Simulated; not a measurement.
All-electron atom: S+ in [Ne] 3s2 3p3.

All-electron calculation, scalar-relativistic Kohn-Sham, BP86, spin-polarised, spherical densities, finite nucleus; open shells are filled with parallel spins first; Fermi nuclear charge, rms radius 3.2611 fm. Program: a radial shooting solver on a logarithmic mesh with Libxc functionals.

Energy parts (eV):
total: -10854.824
kinetic: 10897.238
electron-nucleus: -25714.676
Hartree: 4655.485
exchange-correlation: -692.871

Orbitals (lengths in bohr, moments of r in powers of bohr; r(max) is where P^2 peaks; r(90%) holds 90 % of the orbital's charge):
orbital	occ.	eigenvalue (eV)	<r^4>	r(max)	<1/r>	r(90%)
1s up	1	-2419.026	0.0004121	0.06328	15.66	0.173
1s down	1	-2418.581	0.0004119	0.06327	15.67	0.173
2s up	1	-223.4337	0.1358	0.3880	3.066	0.751
2s down	1	-222.9994	0.1348	0.3883	3.065	0.750
2p up	3	-168.3251	0.1300	0.3254	2.960	0.737
2p down	3	-167.7225	0.1286	0.3259	2.959	0.736
3s up	1	-28.8447	15.23	1.391	0.8422	2.45
3s down	1	-25.6082	16.46	1.386	0.8391	2.49
3p up	3	-17.9252	29.15	1.543	0.7211	2.88
3p down	0	-14.8934	35.95	1.554	0.7031	3.02
3d up	0	-4.5466	346.6	2.269	0.4159	5.30

The highest occupied level is 3p up at -17.925 eV. The spin density at the nucleus is -0.2042 e/bohr^3 (1s -0.3129, 2s 0.1226, 3s -0.0139).

Cost: the run behind this needed 0.14 s of wall time on one thread (processor not recorded).
